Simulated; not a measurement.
Th, 90 electrons, occupied as [Rn] 5f0.5 6d2 7s1.5 (fractional occupations, a model configuration). All-electron calculation, Dirac Kohn-Sham, PBE, spin-unpolarised, spherical densities, finite nucleus; open shells are shared between the two j in proportion to 2j + 1; Fermi nuclear charge, rms radius 5.7848 fm. Program: a radial shooting solver on a logarithmic mesh with Libxc functionals.

Normalised radial functions P(r) = r R(r) (large component), r in bohr:

r	6p1/2	6p3/2	7s1/2
0.002772	0.0250	0.0068	0.0355
0.003817	0.0350	0.0119	0.0396
0.005257	0.0493	0.0203	0.0416
0.007298	0.0697	0.0342	0.0391
0.01005	0.0959	0.0549	0.0298
0.01384	0.1266	0.0836	0.0115
0.01906	0.1551	0.1175	-0.0156
0.02625	0.1659	0.1463	-0.0452
0.03614	0.1342	0.1480	-0.0624
0.04978	0.0376	0.0928	-0.0469
0.06855	-0.1113	-0.0312	0.0097
0.0944	-0.2247	-0.1718	0.0751
0.13	-0.1625	-0.1963	0.0759
0.179	0.1055	-0.0050	-0.0244
0.2465	0.3219	0.2559	-0.1206
0.3395	0.1383	0.2289	-0.0490
0.4676	-0.3283	-0.1667	0.1345
0.6439	-0.4534	-0.4473	0.1457
0.8867	0.0698	-0.1421	-0.0985
1.231	0.7370	0.5143	-0.2766
1.695	0.8839	0.8432	-0.0942
2.334	0.5641	0.6667	0.2946
3.215	0.2112	0.3138	0.5455
4.427	0.0449	0.0887	0.5128
6.097	0.0047	0.0134	0.2998
8.396	0.0002	0.0009	0.1093
11.56	0.0000	0.0000	0.0223

6p1/2: eigenvalue -27.562 eV, 4 radial nodes at r = 0.0543, 0.160, 0.375, 0.859 bohr, <r> = 1.74 bohr, 90 % of the charge inside 2.50 bohr. 6p3/2: eigenvalue -19.978 eV, 4 radial nodes at r = 0.0640, 0.180, 0.416, 0.955 bohr, <r> = 1.97 bohr, 90 % of the charge inside 2.85 bohr. 7s1/2: eigenvalue -4.067 eV, 6 radial nodes at r = 0.0160, 0.0656, 0.168, 0.370, 0.794, 1.84 bohr, <r> = 4.20 bohr, 90 % of the charge inside 6.14 bohr.

The calculation behind this took 0.2 s (wall time) on one thread (processor not recorded).
